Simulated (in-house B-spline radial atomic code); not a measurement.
Whole-atom quantities along the 49-electron series, configuration 1s2 2s2 2p6 3s2 3p6 3d10 4s2 4p6 4d10 4f5/2(3). Breit and QED terms are first order and not part of the total energy; the density at the nucleus is averaged over the nuclear charge. Computed with an all-electron radial atomic-structure program (B-spline basis): Dirac-Hartree-Fock, jj configuration that fills j = l - 1/2 first, finite nuclei.

```
  ion   Z  E/Z² (Eh)  Σ<r²> (bohr²)  n(0)/Z³ (bohr⁻³)  Lamb diamagnetic shielding (ppm)  repulsion over attraction  Breit energy (eV)  self-energy (eV)  vacuum polarisation (eV)
Re26+  75    -2.9165         5.4833            3.3561                           9342.19                     0.1137             479.67            401.25                   -73.359
Os27+  76    -2.9323         5.2475            3.4854                           9522.32                    0.11225             502.18             422.4                   -78.339
Ir28+  77    -2.9479         5.0268            3.6343                            9704.6                    0.11082             525.47            444.48                   -83.644
Pt29+  78    -2.9635         4.8198            3.7829                           9888.97                    0.10941             549.54            467.53                   -89.268
Au30+  79    -2.9791         4.6253            3.9434                           10075.6                    0.10801             574.41            491.61                   -95.248
Hg31+  80    -2.9946         4.4424            4.1073                           10264.5                    0.10664             600.12            516.75                   -101.59
Tl32+  81      -3.01         4.2701            4.2856                           10455.9                    0.10528             626.68            543.01                   -108.34
Pb33+  82    -3.0255         4.1075             4.469                           10649.8                    0.10394              654.1            570.42                    -115.5
Bi34+  83    -3.0409         3.9539            4.6645                           10846.3                    0.10262             682.43            599.04                   -123.12
Po35+  84          ?              ?                 ?                                 ?                          ?                  ?                 ?                         ?
At36+  85    -3.0717         3.6712            5.0987                           11247.8                    0.10002             741.85             660.1                   -139.83
Rn37+  86    -3.0871         3.5408            5.2696                           11452.4                   0.098744             772.97            692.62                   -148.85
Fr38+  87    -3.1025         3.4171             5.518                           11660.7                   0.097482             805.12             726.6                   -158.57
Ra39+  88     -3.118         3.2996              5.77                           11872.1                   0.096235             838.28            762.08                   -168.89
Ac40+  89          ?              ?                 ?                                 ?                          ?                  ?                 ?                         ?
Th41+  90     -3.149         3.0816            6.3115                           12305.2                   0.093783             907.79            837.87                   -191.53
Pa42+  91    -3.1647         2.9803            6.6804                           12527.9                   0.092571             944.25            878.36                   -204.15
 U43+  92    -3.1803         2.8837            6.9113                           12753.1                   0.091383             981.74            920.64                   -217.15
Np44+  93    -3.1961         2.7916            7.3465                           12984.1                   0.090194            1020.54            964.95                   -231.53
Pu45+  94    -3.2119         2.7036             7.609                           13217.4                   0.089029            1060.42           1011.26                   -246.26
Am46+  95    -3.2279         2.6195            7.9978                           13456.3                   0.087869            1101.62           1059.74                   -262.28
Cm47+  96     -3.244         2.5391            8.5013                           13700.9                   0.086712             1144.2           1110.45                   -279.68
Bk48+  97          ?              ?                 ?                                 ?                          ?                  ?                 ?                         ?
Cf49+  98    -3.2766         2.3885            9.4165                           14203.2                   0.084439            1233.26           1218.77                   -317.42
Es50+  99    -3.2931         2.3178            9.9274                           14462.5                   0.083316            1279.92           1276.62                   -338.24
```

(1) Fill in the row of Po35+.

(2) Fill in the row of Ac40+.

(3) Fill in the row of Bk48+.

(4) With what power of Z does the column «Breit energy (eV)» change over this range?

Answers

(1) E/Z² (Eh): -3.0563; Σ<r²> (bohr²): 3.8087; n(0)/Z³ (bohr⁻³): 4.8622; Lamb diamagnetic shielding (ppm): 11045.5; repulsion over attraction: 0.10131; Breit energy (eV): 711.66; self-energy (eV): 628.92; vacuum polarisation (eV): -131.19.

(2) E/Z² (Eh): -3.1335; Σ<r²> (bohr²): 3.1879; n(0)/Z³ (bohr⁻³): 6.0795; Lamb diamagnetic shielding (ppm): 12087.3; repulsion over attraction: 0.094999; Breit energy (eV): 872.53; self-energy (eV): 799.16; vacuum polarisation (eV): -179.98.

(3) E/Z² (Eh): -3.2602; Σ<r²> (bohr²): 2.4622; n(0)/Z³ (bohr⁻³): 8.9585; Lamb diamagnetic shielding (ppm): 13949.6; repulsion over attraction: 0.08557; Breit energy (eV): 1188.05; self-energy (eV): 1163.43; vacuum polarisation (eV): -297.98.

(4) A fit of the logarithm of its size against log Z from Z = 75 to 99 has slope 3.53.

Cost: 25 timed runs behind this took 0.45 to 0.79 s of wall time each (median 0.68 s), on one thread (processor not recorded).
